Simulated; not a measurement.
Results of a calculation; reference values are marked as such.
Valence configurations of No (all share [Rn]). Level of theory: Dirac Kohn-Sham, PBEsol, spin-unpolarised, spherical densities, point nucleus; open shells fill j = l - 1/2 first (a radial shooting solver on a logarithmic mesh with Libxc functionals). Energies are relative to 5f14 7s2; eigenvalues in eV.

\begin{tabular}{lrrrrrr}
valence & E (eV) & e(5f5/2) & e(5f7/2) & e(6d3/2) & e(7p1/2) & e(7s1/2) \\ \hline
5f14 7s2 & 0.000 & -6.945 & -4.614 & - & - & -4.179 \\
5f14 6d1 7s1 & 3.660 & -6.959 & -4.630 & -0.681 & - & -4.335 \\
5f14 6d0.5 7s1.5 & 1.831 & -6.934 & -4.604 & -0.590 & - & -4.250 \\
5f13 7s2 7p1 & 6.251 & -14.074 & -11.627 & - & -2.383 & -6.051 \\
5f13 7s1 7p2 & 9.994 & -15.297 & -12.848 & - & -2.895 & -6.711 \\
5f13 6d2 7s1 & 9.277 & -11.134 & -8.695 & -1.405 & - & -4.817 \\
5f12.5 7s1.5 7p2 & 13.680 & -18.343 & -15.837 & - & -3.120 & -7.210 \\
5f13 6d2 7p1 & 12.545 & -12.217 & -9.777 & -2.184 & -2.138 & - \\
5f13 7s1.5 7p1.5 & 8.105 & -14.697 & -12.249 & - & -2.649 & -6.392 \\
5f14 7s1.5 7p0.5 & 1.483 & -7.681 & -5.349 & - & -1.609 & -4.618 \\
\end{tabular}

NIST lists [Rn] 5f14 7s2 as the ground configuration; this level of theory agrees among the configurations tried. The energies are those of spherical spin-averaged densities, not of single terms.

Run times: 10 timed runs behind this needed 0.23 to 0.27 s of wall time each (median 0.24 s), on one thread of Intel Xeon Platinum 8375C. The hosts were shared with other jobs, which can slow a run.
